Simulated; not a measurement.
Reactions of `BCB[SiH2]F`.

Gas-phase electronic energies from the program, PBE0-D4/def2-TZVP geometries. CCSD(T)/CBS is the MP2 limit (def2-TZVPP, def2-QZVPP) plus CCSD(T) − MP2 in def2-TZVPP, frozen cores. This one scheme is used for every species, atoms too. DFT in def2-TZVPP. No spin–orbit coupling; open shells (•) take unrestricted orbitals. Spin–orbit coupling would lower the free atoms: a little for B, C, F, Si. def2 core potentials past Kr. Bonds to I, Se are less sure, by a few kJ/mol each and by 10 to 20 or more in all where they break to atoms, as the def2 sets lack core-valence functions. Scalar relativity is left out up to krypton. Each species was taken in one conformer, which may not be the lowest.

```json
{"reaction": "`BCB[SiH2]F` + SiH₄ → `F[SiH2]BC[SiH3]` + BH₃", "CCSD(T)/CBS(def2) (kJ/mol)": "11"}
{"reaction": "`BCB[SiH2]F` + BH₃ → `BB[SiH2]F` + `BC`", "CCSD(T)/CBS(def2) (kJ/mol)": "3"}
{"reaction": "`BCB[SiH2]F` + `C[SiH3]` → `F[SiH2]BC[SiH3]` + `BC`", "CCSD(T)/CBS(def2) (kJ/mol)": "-1"}
{"reaction": "`BCB[SiH2]F` + `BCS` → `BCS[SiH2]F` + `BCB`", "CCSD(T)/CBS(def2) (kJ/mol)": "-89"}
{"reaction": "`BCB[SiH2]F` → 2 B• + C• + F• + 7 H• + Si•", "CCSD(T)/CBS(def2) (kJ/mol)": "?"}
{"reaction": "`BCB[SiH2]F` + H₂ → `B[SiH2]F` + `BC`", "CCSD(T)/CBS(def2) (kJ/mol)": "5"}
{"reaction": "`BCB[SiH2]F` + `C1C[SiH2]1` → `BC[SiH]1CC1` + `B[SiH2]F`", "CCSD(T)/CBS(def2) (kJ/mol)": "5"}
{"reaction": "`BCB[SiH2]F` + H₂Se → `F[SiH2][SeH]` + `BCB`", "CCSD(T)/CBS(def2) (kJ/mol)": "?"}
{"reaction": "`BCB[SiH2]F` + HCl → `BCBCl` + `F[SiH3]`", "CCSD(T)/CBS(def2) (kJ/mol)": "?"}
{"reaction": "`BCB[SiH2]F` + `O[SiH2]I` → `O[SiH](I)[SiH2]F` + `BCB`", "CCSD(T)/CBS(def2) (kJ/mol)": "-9"}
```

(1) Fill in the missing values. (Estimate.)

Largest T1 diagnostic: 0.014, for B•.

Answers

(1) The calculation gave: `BCB[SiH2]F` → 2 B• + C• + F• + 7 H• + Si•: +4282.3 kJ/mol; `BCB[SiH2]F` + H₂Se → `F[SiH2][SeH]` + `BCB`: -87.8 kJ/mol; `BCB[SiH2]F` + HCl → `BCBCl` + `F[SiH3]`: -121.4 kJ/mol.

Wall times of runs on species here (2 to 14 atoms): PBE0-D4/def2-TZVPP single point (21 runs), 0.05 to 14 s each; PBE0-D4/def2-TZVP relaxation (21 runs), 0.15 s to 1.9 min each; MP2/def2-QZVPP single point (13 runs), 6.5 to 31 s each; PBE0-D4/def2-TZVP vibrational analysis (19 runs), 0.15 s to 4.2 min each. They ran on 2 to 4 threads of various AMD EPYC, Arm Neoverse and Intel Xeon processors (where recorded). Some hosts were shared, and the program was a development build.
